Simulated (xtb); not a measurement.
xtb input (GFN-FF):

```bash
xtb mol.xyz --gfnff --opt tight --chrg 0 --uhf 1
```
mol.xyz:
```
2

P     -0.00000000    -0.00000000    -0.51471894
O      0.00000000     0.00000000     0.96509801
```

Output:

```
-----------------------------------------------------------
     |                   =====================                   |
     |                           x T B                           |
     |                   =====================                   |
     |                         S. Grimme                         |
     |          Mulliken Center for Theoretical Chemistry        |
     |                    University of Bonn                     |
      -----------------------------------------------------------

   xtb is free software: you can redistribute it and/or modify it under
   the terms of the GNU Lesser General Public License as published by
   the Free Software Foundation, either version 3 of the License, or
   (at your option) any later version.

   xtb is distributed in the hope that it will be useful,
   but WITHOUT ANY WARRANTY; without even the implied warranty of
   MERCHANTABILITY or FITNESS FOR A PARTICULAR PURPOSE.  See the
   GNU Lesser General Public License for more details.

   Cite this work as:
   * C. Bannwarth, E. Caldeweyher, S. Ehlert, A. Hansen, P. Pracht,
     J. Seibert, S. Spicher, S. Grimme, WIREs Comput. Mol. Sci., 2020, 11,
     e01493. DOI: 10.1002/wcms.1493

   for GFN2-xTB:
   * C. Bannwarth, S. Ehlert and S. Grimme., J. Chem. Theory Comput., 2019,
     15, 1652-1671. DOI: 10.1021/acs.jctc.8b01176
   for GFN1-xTB:
   * S. Grimme, C. Bannwarth, P. Shushkov, J. Chem. Theory Comput., 2017,
     13, 1989-2009. DOI: 10.1021/acs.jctc.7b00118
   for GFN0-xTB:
   * P. Pracht, E. Caldeweyher, S. Ehlert, S. Grimme, ChemRxiv, 2019, preprint.
     DOI: 10.26434/chemrxiv.8326202.v1
   for GFN-FF:
   * S. Spicher and S. Grimme, Angew. Chem. Int. Ed., 2020, 59, 15665-15673.
     DOI: 10.1002/anie.202004239

   for ALPB and GBSA implicit solvation:
   * S. Ehlert, M. Stahn, S. Spicher, S. Grimme, J. Chem. Theory Comput.,
     2021, 17, 4250-4261. DOI: 10.1021/acs.jctc.1c00471

   for ddCOSMO and CPCM-X implicit solvation:
   * M. Stahn, S. Ehlert, S. Grimme, J. Phys. Chem. A,
     2023, XX, XXXX-XXXX. DOI: 10.1021/acs.jpca.3c04382

   for DFT-D4:
   * E. Caldeweyher, C. Bannwarth and S. Grimme, J. Chem. Phys., 2017,
     147, 034112. DOI: 10.1063/1.4993215
   * E. Caldeweyher, S. Ehlert, A. Hansen, H. Neugebauer, S. Spicher,
     C. Bannwarth and S. Grimme, J. Chem. Phys., 2019, 150, 154122.
     DOI: 10.1063/1.5090222
   * E. Caldeweyher, J.-M. Mewes, S. Ehlert and S. Grimme, Phys. Chem. Chem. Phys.
     2020, 22, 8499-8512. DOI: 10.1039/D0CP00502A

   for sTDA-xTB:
   * S. Grimme and C. Bannwarth, J. Chem. Phys., 2016, 145, 054103.
     DOI: 10.1063/1.4959605

   in the mass-spec context:
   * V. Asgeirsson, C. Bauer and S. Grimme, Chem. Sci., 2017, 8, 4879.
[...]

........................................................................
.............................. CYCLE    4 ..............................
........................................................................
     iter. time                 ...        0 min,  0.000 sec
 * total energy  :    -0.2114803 Eh     change       -0.4552739E-05 Eh
   gradient norm :     0.0001870 Eh/α   predicted    -0.4851530E-05 (   6.56%)
   displ. norm   :     0.0002592 α      lambda       -0.2846304E-07
   maximum displ.:     0.0002592 α      in ANC's #1, #1, #1, ...

........................................................................
.............................. CYCLE    5 ..............................
........................................................................
     iter. time                 ...        0 min,  0.000 sec
 * total energy  :    -0.2114803 Eh     change       -0.1232635E-07 Eh
   gradient norm :     0.0000919 Eh/α   predicted    -0.1615201E-07 (  31.04%)
   displ. norm   :     0.0000854 α      lambda       -0.6487869E-08
   maximum displ.:     0.0000854 α      in ANC's #1, #1, #1, ...

   *** GEOMETRY OPTIMIZATION CONVERGED AFTER 5 ITERATIONS ***

------------------------------------------------------------------------
 total energy gain   :        -0.0011162 Eh       -0.7004 kcal/mol
 total RMSD          :         0.0332861 a0        0.0176 Å
 total power (kW/mol):        -0.5861050 (step)-5457.3579 (real)
------------------------------------------------------------------------

 ANCopt (total)                0 d,  0 h,  0 min,  0.001 sec
 optimizer setup                ...        0 min,  0.000 sec ( 10.236%)
 model hessian                  ...        0 min,  0.000 sec (  2.829%)
 ANC generation                 ...        0 min,  0.000 sec ( 15.774%)
 coordinate transformation      ...        0 min,  0.000 sec (  2.906%)
 single point calculation       ...        0 min,  0.000 sec ( 13.509%)
 optimization log               ...        0 min,  0.000 sec ( 12.094%)
 hessian update                 ...        0 min,  0.000 sec (  1.222%)
 rational function              ...        0 min,  0.000 sec ( 18.238%)

================
 final structure:
================
2
 xtb: 6.7.1 (edcfbbe)
P            0.00000000000000       -0.00000000000000       -0.49710472028777
O            0.00000000000000        0.00000000000000        0.94748379028777
Note: The following floating-point exceptions are signalling: IEEE_UNDERFLOW_FLAG IEEE_DENORMAL
normal termination of xtb

 Bond Distances (Angstroems)
 ---------------------------
P1-O2=1.4446         O2-P1=1.4446
 P  O  Rav=1.4446 sigma=0.0000  Rmin=1.4446  Rmax=1.4446     1

 selected bond angles (degree)
 --------------------

 selected dihedral angles (degree)
 ---------------------------------

           -------------------------------------------------
          |                Final Singlepoint                |
           -------------------------------------------------
         :::::::::::::::::::::::::::::::::::::::::::::::::::::
         ::                     SUMMARY                     ::
         :::::::::::::::::::::::::::::::::::::::::::::::::::::
         :: total energy              -0.211480310923 Eh    ::
         :: gradient norm              0.000091897944 Eh/a0 ::
         ::.................................................::
         :: bond energy               -0.167162158771 Eh    ::
         :: angle energy               0.000000000000 Eh    ::
         :: torsion energy             0.000000000000 Eh    ::
         :: repulsion energy           0.020985842379 Eh    ::
         :: electrostat energy        -0.064964843683 Eh    ::
         :: dispersion energy         -0.000339150848 Eh    ::
         :: HB energy                  0.000000000000 Eh    ::
         :: XB energy                  0.000000000000 Eh    ::
         :: bonded atm energy          0.000000000000 Eh    ::
         :: external energy            0.000000000000 Eh    ::
         :: add. restraining           0.000000000000 Eh    ::
         :: total charge               0.000000000000 e     ::
         :::::::::::::::::::::::::::::::::::::::::::::::::::::

           -------------------------------------------------
          |                Property Printout                |
           -------------------------------------------------

molecular dipole:
                 x           y           z       tot (Debye)
 q only:        0.000      -0.000      -1.188       3.020
           -------------------------------------------------
          |                Geometry Summary                 |
           -------------------------------------------------

      molecular mass/u    :       46.9731669
   center of mass at/Å    :        0.0000000      -0.0000000      -0.0050673
  moments of inertia/u·Å² :       -0.5012023E-58   0.2201589E+02   0.2201589E+02
rotational constants/cm⁻¹ :       -0.3363439E+60   0.7657028E+00   0.7657028E+00

optimized geometry written to: xtbopt.xyz

           -------------------------------------------------
          | TOTAL ENERGY               -0.211480310923 Eh   |
          | GRADIENT NORM               0.000091897944 Eh/α |
           -------------------------------------------------
########################################################################
[WARNING] Runtime exception occurred
-1- gfnff_setup: Could not read topology file.
########################################################################

------------------------------------------------------------------------
------------------------------------------------------------------------
 total:
 SCF:
 ANC optimizer:
```
